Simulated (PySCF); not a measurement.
Structure elucidation problem

Molecular formula: C6H12O2Si. Simulated spectra:

¹H NMR (400 MHz, computed): δ 4.92 (s, 3H), 3.54 (m, 1H), 2.35 (s, 3H), 1.53 (s, 3H), 1.43 (m, 1H), 0.52 (m, 1H).

¹³C{¹H} NMR (computed): δ 214.6 (C), 67.5 (CH), 33.4 (C), 31.3 (CH3), 28.4 (CH2), 15.9 (CH3).

Rapidly exchanging positions averaged, single conformer, relativity neglected, gas phase. GFN2-xTB structure; NMR shieldings at PBE0/pcSseg-1/GIAO; PySCF 2.14.0 with density-fitted response routines.

δ = σ(ref) − σ, references computed at the same level: ¹H, ¹³C against TMS.

Task: Which of these isomers gave the spectra?
A. CC(=O)[C@@]1(C)C[C@@H]1O[SiH3]
B. COC(=O)/C=C\[SiH](C)C
C. C[C@H]1C[Si@@](C)(C(=O)O)C1

Result: A. 

- Rings plus π bonds: 2 (1 ring in the answer).
- 6 carbon signals for 6 carbons: no two carbons are equivalent.
- Carbon types of the structure: 2 × C, 1 × CH, 1 × CH2, 2 × CH3, leaving 3 H on heteroatoms.
- δC 214.6: ketone carbonyl carbon; the double bond to the heteroatom, with no lone-pair donor beside it, deshields it most.
- δC 67.5, 33.4, 28.4: three-membered-ring carbon.
- δC 31.3: methyl carbon α to a carbonyl; the adjacent C=O deshields it moderately.
- δC 15.9: methyl carbon; aliphatic region, no heteroatom directly attached.
- δH 3.54, 1.43, 0.52: hydrogen on a three-membered-ring carbon.

The others: COC(=O)/C=C\[SiH](C)C would give 5 carbon signals, not 6; C[C@H]1C[Si@@](C)(C(=O)O)C1 would give 5 carbon signals, not 6.

Shifts are as computed. Against solution values, carbons near 30 ppm lie about +3 ppm off and those near 130 ppm about +5 ppm. Of 1309 compounds with measured shifts, 239 miss one by over three times the rms of a fit or turn the order of signals round; such compounds aren't used in these exercises. No couplings were computed; multiplicities are counted from neighbouring protons, with m where these are inequivalent, close in shift, in a saturated or five-membered ring or joined by F or P, and br s for small geminal =CH2 splittings.

Time and hardware: 3 timed runs behind this (PBE0/pcSseg-1 NMR shielding; inputs of 21 atoms) needed 54 s to 2.4 min of wall time each, on one thread of various Arm Neoverse and Intel Xeon processors. The hosts were shared with other jobs, which can slow a run.
